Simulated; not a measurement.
Input (CCSD(T)/aug-cc-pVDZ):

Input:
```yaml
crystal:
  periodic: [false, false, false]
  atoms:
    - {symbol: B, position_ang: [-0.00000000, -0.00000000, 0.00000000]}
    - {symbol: H, position_ang: [-1.14940675, -0.10568714, -0.28676459]}
    - {symbol: H, position_ang: [0.42885717, -0.56396088, 0.95528489]}
    - {symbol: H, position_ang: [0.72054958, 0.66964802, -0.66852031]}
basis:
  gaussian:
    orbitals: aug-cc-pVDZ
magnetization: {spin_polarized: false}
correlation: {method: ccsd_t, electrons: outside_noble_gas}
output: {forces: true}
```

End of the output:

```
integrals: 0.02 GiB planned
479 factors; integrals over basis functions are off by at most 9.3e-4 eV
mean field: 0.07 GiB planned
mean field evaluation 1: about -717.7427 eV, gradient 9.6e0 eV
mean field evaluation 2: about -717.7405 eV, gradient 9.6e0 eV
mean field evaluation 4: about -718.1421 eV, gradient 1.8e-1 eV
mean field evaluation 8: about -718.1422 eV, gradient 1.0e-4 eV
mean field -718.14224748 eV, -26.3912408207 hartree, gradient 2.6e-6 eV, S^2 0.000000; 0 other end points of the search recorded, 0 dependent functions left out
1 core orbitals not correlated
reference -718.14224748 eV, -26.3912408207 hartree; 3, 3 occupied and 46, 46 virtual orbitals, 479 factors
densities: 0.10 GiB planned
second order -2.59276918 eV of doubles, -0.00000000 eV of singles
coupled cluster: 0.09 GiB planned
cycle   1  -3.08521412 eV  change   -4.9e-1 eV  update   4.4e-2
cycle   2  -3.24649704 eV  change   -1.6e-1 eV  update   1.4e-2
cycle   3  -3.24836172 eV  change   -1.9e-3 eV  update   2.2e-3
cycle   4  -3.24830682 eV  change    5.5e-5 eV  update   5.0e-4
cycle   5  -3.24825122 eV  change    5.6e-5 eV  update   1.7e-4
cycle   6  -3.24823025 eV  change    2.1e-5 eV  update   4.8e-5
cycle   7  -3.24823950 eV  change   -9.3e-6 eV  update   1.5e-5
cycle   8  -3.24824239 eV  change   -2.9e-6 eV  update   4.3e-6
perturbative correction -0.04790771 eV, -0.0017605759 hartree
the calculation of the forces begins
mean field evaluation 16: about -718.1451 eV, gradient 5.4e-2 eV
Total energy: -721.43839758 eV, -26.5123721026 hartree
Atom 0 at    -0.000000    -0.000000     0.000000 Å, force     0.000000     0.000000     0.000000 eV/Å
Atom 1 at    -1.149407    -0.105687    -0.286765 Å, force    -0.408274    -0.037541    -0.101860 eV/Å
Atom 2 at     0.428857    -0.563961     0.955285 Å, force     0.152332    -0.200321     0.339321 eV/Å
Atom 3 at     0.720550     0.669648    -0.668520 Å, force     0.255942     0.237862    -0.237461 eV/Å
Dipole moment:    -0.000000    -0.000000    -0.000000 e Å
```
